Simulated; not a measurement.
Initial-state core-level shifts of the curium ion Cm+ when its valence configuration changes from [Rn] 5f7 7s2. All-electron calculation, scalar-relativistic Kohn-Sham, LDA (Slater exchange, Perdew-Wang correlation), spin-polarised, spherical densities, finite nucleus; open shells are filled with parallel spins first (spin-orbit coupling, left out, can overturn this in heavy ions); Fermi nuclear charge, rms radius 5.8153 fm. Program: a radial shooting solver on a logarithmic mesh with Libxc functionals. Shifts are changes of the shell-averaged eigenvalues in eV (positive: less bound); the change of the density at the nucleus, which sets a Mossbauer isomer shift, is in e/bohr^3, on a base of 9.607e+06.

[
 {"valence": "5f6 6d1 7s2", "3s": "-5.982", "4d": "-5.878", "5p": "-5.610", "6p": "-2.624", "density at nucleus": "+180.7"},
 {"valence": "5f7 7s1 7p1", "3s": "-1.418", "4d": "-1.418", "5p": "-1.410", "6p": "-1.313", "density at nucleus": "-251.2"},
 {"valence": "5f7 6d1 7s1", "3s": "+1.485", "4d": "+1.487", "5p": "+1.511", "6p": "+1.545", "density at nucleus": "-278.3"},
 {"valence": "5f8 7s1", "3s": "+6.424", "4d": "+6.383", "5p": "+6.234", "6p": "+3.928", "density at nucleus": "-407.2"},
 {"valence": "5f6.5 7s2 7p0.5", "3s": "-4.509", "4d": "-4.461", "5p": "-4.342", "6p": "-2.820", "density at nucleus": "+125.1"},
 {"valence": "5f7 7s1.5 7p0.5", "3s": "-0.741", "4d": "-0.741", "5p": "-0.736", "6p": "-0.689", "density at nucleus": "-122.2"},
 {"valence": "5f7.5 7s0.5 7p1", "3s": "+1.879", "4d": "+1.850", "5p": "+1.762", "6p": "+0.566", "density at nucleus": "-466.7"},
 {"valence": "5f6.5 6d1 7s1 7p0.5", "3s": "-2.843", "4d": "-2.797", "5p": "-2.662", "6p": "-1.171", "density at nucleus": "-188.7"},
 {"valence": "5f7.5 7s1.5", "3s": "+3.342", "4d": "+3.316", "5p": "+3.228", "6p": "+1.996", "density at nucleus": "-217.8"}
]

Run times: 10 timed runs behind this took 0.32 to 0.35 s of wall time each (median 0.33 s), on one thread (processor not recorded).
